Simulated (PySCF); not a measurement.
## Structure elucidation problem

Molecular formula: C5H12N2Si. Simulated spectra:

$^{1}$H NMR (400 MHz, computed): δ 7.34 (d, 1H), 6.75 (m, 1H), 5.49 (m, 1H), 5.40 (m, 1H), 5.36 (br s, 1H), 5.28 (sept, 1H), 0.24 (d, 6H).

$^{13}$C{$^{1}$H} NMR (computed): δ 145.9 (CH), 140.4 (CH), 121.3 (CH2), -4.4 (CH3).

Relativity neglected, gas phase, equivalent nuclei averaged, a single conformation. σ from GIAO-PBE0/pcSseg-1; geometry: GFN2-xTB; PySCF 2.14.

Shifts are taken against calculated references (same method and geometry level): $^{1}$H, $^{13}$C vs TMS.

**Question.** Which candidate is it?
A. C/C(=N\N[SiH3])C1CC1
B. CN([SiH3])/N=C\C1CC1
C. CCC1=NN([SiH3])CC1
D. C=C/C=N/N[SiH](C)C
E. C[Si@]1(N)NCC12CC2
F. CC1=NN([SiH3])C[C@H]1C

**Answer.** D. 

Rings plus π bonds: 2 (no ring in the answer). 4 carbon signals for 5 carbons: some carbons are equivalent by symmetry or fast rotation. Carbon types of the structure: 2 × CH, 1 × CH2, 2 × CH3, leaving 2 H on heteroatoms. δC 145.9: alkene CH; as expected for a trigonal carbon in a double bond. δC 140.4: C=N carbon. δC 121.3: terminal =CH2 carbon; an sp2 carbon of a C=C bond. δC -4.4: methyl carbon bonded to Si; an electropositive neighbour leaves it electron-rich and shielded. δH 5.49, 5.40: hydrogen on a terminal =CH2 carbon; attached to an sp2 carbon and in the plane of the double bond.

The others: C[Si@]1(N)NCC12CC2 would give 5 carbon signals, not 4; C/C(=N\N[SiH3])C1CC1 would give 5 signals for carbon-bound and other non-exchanging H, not 6; CN([SiH3])/N=C\C1CC1 has carbons computed at 142.5, 49.8, 15.4, 10.1, with a different DEPT pattern; CC1=NN([SiH3])C[C@H]1C would give 5 carbon signals, not 4; CCC1=NN([SiH3])CC1 would give 5 carbon signals, not 4.

OH/NH shifts are gas-phase values; hydrogen bonding in solution moves them, usually downfield. Shifts are as computed. Against solution values, carbons near 30 ppm lie about +3 ppm off and those near 130 ppm about +5 ppm. Of 1211 compounds with measured shifts, 218 miss one by over three times the rms of a fit or turn the order of signals round; such compounds aren't used in these exercises. No couplings were computed; multiplicities are counted from neighbouring protons, with m where these are inequivalent, close in shift, in a saturated or five-membered ring or joined by F or P, and br s for small geminal =CH2 splittings.

Timing: 6 timed runs behind this (PBE0/pcSseg-1 NMR shielding; inputs of 20 atoms) took 54 s to 1.7 min of wall time each (median 87 s), on one thread of Arm Neoverse N1 or Arm Neoverse V1 (where recorded). Some hosts were shared with other jobs.
